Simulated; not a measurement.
Species: GeH₃SeF, charge 0, singlet. GeH3SeF (SMILES F[Se][GeH3]).
B3LYP-D3(BJ)/def2-TZVP minimum from the program:
```
Ge
H 1 1.5340
H 1 1.5340 2 111.22
H 1 1.5369 2 111.46 3 -125.04
Se 1 2.3862 2 109.60 3 121.35
F 5 1.7875 1 95.71 2 -61.16
```

Hartree-Fock and MP2 correlation energies in hartree. UHF or UKS for unpaired electrons; spin-orbit terms are left out. Cores are frozen in correlated methods (noble-gas shells, and filled d and f shells in the p block). No relativity.

```tsv
basis	X	E(HF)	E(corr, MP2)
cc-pVTZ	3	-4576.50395	-0.52548
cc-pVQZ	4	-4576.52178	-0.57342
cc-pV5Z	5	-4576.52522	withheld
```

Fit E(corr) = E∞ + A/X³ to X = 3 and 4, predict X = 5, and compare with the run.

A = (-0.52548 - (-0.57342))/(1/27 - 1/64) = 2.2389; E∞ = -0.57342 - A/64 = -0.60840; at X = 5, E∞ + A/125 = -0.59049. The run gave -0.59404, 3.55 mEh below the prediction. The same form on X = 4 and 5 gives E∞ = -0.61567, 7.27 mEh below the first estimate.
